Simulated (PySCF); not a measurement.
At³⁺ (astatine, charge +3) across methods

[Xe] 4f14 5d10 6s2 6p2, high-spin 3P determinant. Calculation: PySCF 2.14, in aug-cc-pwCVDZ-PP with ECP60MDF; scalar relativity through the core potential.

```json
{"method": "PBE0", "E (hartree)": "-260.4022", "mean ε 6s α (eV)": "-49.737", "mean ε 6s β (eV)": "-47.372", "mean ε 6p α (eV)": "-34.371", "Σ⟨r²⟩ (bohr²)": "40.25", "⟨S²⟩": "2.002"}
{"method": "PBEsol", "E (hartree)": "-260.1719", "mean ε 6s α (eV)": "-47.913", "mean ε 6s β (eV)": "-46.356", "mean ε 6p α (eV)": "-33.066", "Σ⟨r²⟩ (bohr²)": "40.23", "⟨S²⟩": "2.001"}
{"method": "UHF", "E (hartree)": "-259.37739", "mean ε 6s α (eV)": "-54.374", "mean ε 6s β (eV)": "-49.293", "mean ε 6p α (eV)": "-37.553", "Σ⟨r²⟩ (bohr²)": "40.58", "⟨S²⟩": "2.006"}
{"method": "MN15", "E (hartree)": "-259.8586", "mean ε 6s α (eV)": "-51.386", "mean ε 6s β (eV)": "-49.027", "mean ε 6p α (eV)": "-35.219", "Σ⟨r²⟩ (bohr²)": "40.18", "⟨S²⟩": "2.002"}
{"method": "PBE", "E (hartree)": "-260.4176", "mean ε 6s α (eV)": "-47.807", "mean ε 6s β (eV)": "-46.270", "mean ε 6p α (eV)": "-33.032", "Σ⟨r²⟩ (bohr²)": "40.26", "⟨S²⟩": "2.001"}
{"method": "BP86", "E (hartree)": "-260.5447", "mean ε 6s α (eV)": "-47.921", "mean ε 6s β (eV)": "-46.465", "mean ε 6p α (eV)": "-33.122", "Σ⟨r²⟩ (bohr²)": "40.18", "⟨S²⟩": "2.001"}
{"method": "HSE06", "E (hartree)": "-260.3973", "mean ε 6s α (eV)": "-49.246", "mean ε 6s β (eV)": "-46.998", "mean ε 6p α (eV)": "-33.912", "Σ⟨r²⟩ (bohr²)": "40.28", "⟨S²⟩": "2.001"}
{"method": "LDA", "E (hartree)": "-260.0504", "mean ε 6s α (eV)": "-48.117", "mean ε 6s β (eV)": "-46.820", "mean ε 6p α (eV)": "-33.150", "Σ⟨r²⟩ (bohr²)": "40.29", "⟨S²⟩": "2.001"}
{"method": "r2SCAN", "E (hartree)": "-260.5078", "mean ε 6s α (eV)": "-48.444", "mean ε 6s β (eV)": "-46.260", "mean ε 6p α (eV)": "-33.460", "Σ⟨r²⟩ (bohr²)": "40.19", "⟨S²⟩": "2.003"}
```

Energies and moments cover only the electrons outside the core potential. Spin-orbit coupling is strong in this species (close to jj coupling), so the high-spin LS determinant is a model state, not a physical level.
